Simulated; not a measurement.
Program: an electronic-structure code.

Input:

```yaml
crystal:
  periodic: [false, false, false]
  atoms:
    - { symbol: Si, position_ang: [0.198107, -0.062271, -0.34708] }
    - { symbol: Cl, position_ang: [-0.037432, -0.549592, 1.703001] }
    - { symbol: Si, position_ang: [2.523363, -0.018063, -0.72237] }
    - { symbol: H, position_ang: [3.094187, -1.3558, -0.345814] }
    - { symbol: H, position_ang: [2.782034, 0.261286, -2.176892] }
    - { symbol: H, position_ang: [3.146771, 1.061875, 0.117161] }
    - { symbol: Si, position_ang: [-1.063579, 1.879048, -0.787919] }
    - { symbol: H, position_ang: [-2.51814, 1.577784, -0.56972] }
    - { symbol: H, position_ang: [-0.607265, 2.981973, 0.128979] }
    - { symbol: H, position_ang: [-0.818362, 2.280539, -2.217349] }
    - { symbol: Cl, position_ang: [-0.602908, -1.62048, -1.492415] }
    - { symbol: Br, position_ang: [-3.739412, 0.349958, 2.333974] }
    - { symbol: H, position_ang: [-2.372163, -0.084357, 2.156143] }
basis:
  gaussian: { orbitals: def2-SVP }
hamiltonian:
  xc: pbe
neb:
  order_check: false
  images: 7
  f_tol: 0.03
  max_iterations: 8
  initial_path: linear
  final_atoms:
    - { symbol: H, position_ang: [-0.32598694, 0.23089538, 2.33379045] }
    - { symbol: Br, position_ang: [-1.60948696, -1.30220383, 0.82292397] }
    - { symbol: Cl, position_ang: [-0.89787773, -0.92825403, -2.62685664] }
    - { symbol: H, position_ang: [-0.5458275, 2.94008647, -1.65736664] }
    - { symbol: H, position_ang: [-1.49555095, 2.64026841, 0.59517217] }
    - { symbol: H, position_ang: [-2.7692925, 1.9280086, -1.39365462] }
    - { symbol: Si, position_ang: [-1.39936832, 2.05816505, -0.78446792] }
    - { symbol: H, position_ang: [2.56515207, 0.90125312, -0.28056741] }
    - { symbol: H, position_ang: [2.39693949, -1.19015616, -1.55121971] }
    - { symbol: H, position_ang: [2.09374117, -1.22562882, 0.88659745] }
    - { symbol: Si, position_ang: [1.86840586, -0.42789972, -0.36514365] }
    - { symbol: Cl, position_ang: [0.55474151, 1.17822638, 2.55110911] }
    - { symbol: Si, position_ang: [-0.4503882, -0.10086086, -0.75061757] }
```

Run as:

```bash
$ dft run input.yaml --threads 4 --pin off --max-ram 5120MiB --backend cpu --events-out ev --progress --plain --runs-dir out
```

Problem. What does the program answer?

Solution. The input was rejected before any iteration.

```
Error: 6 input errors — fix all and re-run
  1. invalid value for `neb.final_atoms`: atom 0 is H but atom 0 of crystal.atoms is Si — the final endpoint must list the same atoms in the same order
  2. invalid value for `neb.final_atoms`: atom 1 is Br but atom 1 of crystal.atoms is Cl — the final endpoint must list the same atoms in the same order
  3. invalid value for `neb.final_atoms`: atom 2 is Cl but atom 2 of crystal.atoms is Si — the final endpoint must list the same atoms in the same order
  4. invalid value for `neb.final_atoms`: atom 10 is Si but atom 10 of crystal.atoms is Cl — the final endpoint must list the same atoms in the same order
  5. invalid value for `neb.final_atoms`: atom 11 is Cl but atom 11 of crystal.atoms is Br — the final endpoint must list the same atoms in the same order
  6. invalid value for `neb.final_atoms`: atom 12 is Si but atom 12 of crystal.atoms is H — the final endpoint must list the same atoms in the same order
```

The PBE/def2-SVP path search behind this (13 atoms in its input) lasted 0.02 s of wall time on 4 threads of Arm Neoverse V2. The host was shared, so the time is rough. The program was a development build.
